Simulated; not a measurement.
Reactions of C$_{2}$H$_{8}$OSn (`[CH3][SnH]([CH3])[OH]`).

Calculated with an electronic-structure code (gas phase, PBE0-D4/def2-TZVP geometries, no zero-point term in ΔE). CBS: MP2 limit from def2 TZ/QZ plus the TZ coupled-cluster correction, frozen cores. This one scheme is used for every species. DFT in def2-TZVPP. def2 core potentials past Kr. For Br, Ge, Sn outer-core shells are correlated without core-valence functions, which leaves a few kJ/mol of doubt a bond. Scalar relativity is left out up to krypton. One conformer a species, not always the lowest.

```tsv
reaction	PBE-D4 (eV)	B2PLYP (eV)	ωB97X-V (eV)	ωB97M-V (eV)	CCSD(T)/CBS(def2) (eV)
`[CH3][SnH]([CH3])[OH]` + `NB[SiH2]N` → `[CH3][SnH]([NH2])[OH]` + `CB[SiH2]N`	1.27	1.26	1.21	1.25	1.24
`[CH3][SnH]([CH3])[OH]` + H–F → `[CH3][SnH]([OH])[F]` + CH₄	-0.98	-1.04	-1.03	-0.99	-0.89
`[CH3][SnH]([CH3])[OH]` + CH₃OH → `C[O][SnH]([CH3])[OH]` + CH₄	-0.49	-0.53	-0.52	-0.48	-0.49
`[CH3][SnH]([CH3])[OH]` + HBr → `[CH3][SnH]([OH])[Br]` + CH₄	-1.44	-1.48	-1.46	-1.45	-1.44
`[CH3][SnH]([CH3])[OH]` + H₂ → `[CH3][SnH2][CH3]` + H₂O	0.08	0.08	0.08	0.06	0.10
`[CH3][SnH]([CH3])[OH]` + H₂O → `[CH3][SnH]([OH])[OH]` + CH₄	-0.56	-0.62	-0.59	-0.56	-0.52
`[CH3][SnH]([CH3])[OH]` + `NCC(O)=S` → `[CH3][SnH]([NH2])[OH]` + `CCC(O)=S`	-0.22	-0.27	-0.26	-0.25	-0.29
`[CH3][SnH]([CH3])[OH]` + `[AlH3]` → `[CH3][SnH]([CH3])[AlH2]` + H₂O	-0.24	-0.07	-0.05	-0.08	-0.14
`[CH3][SnH]([CH3])[OH]` + `[F][Ge]([F])([F])[Br]` → `[CH3][SnH]([OH])[Br]` + `[CH3][Ge]([F])([F])[F]`	-0.84	-0.87	-0.87	-0.87	-0.90
`[CH3][SnH]([CH3])[OH]` → CH₄ + `[CH3][Sn][OH]`	-0.20	-0.24	0.05	-0.05	0.03
```

Largest T1 diagnostic: 0.016, for `[CH3][Sn][OH]`.

Wall times of runs on species here (2 to 13 atoms): PBE-D4/def2-TZVPP single point (22 runs), 0.1 to 39 s each on 2 to 4 threads, plus one NVIDIA H100 GPU for one of the runs; PBE0-D4/def2-TZVP vibrational analysis (17 runs), 0.15 s to 3.1 min each on 2 to 4 threads. They ran on various AMD EPYC, Arm Neoverse and Intel Xeon processors (where recorded). Some hosts and some GPUs were shared with other jobs. The program was a development build.
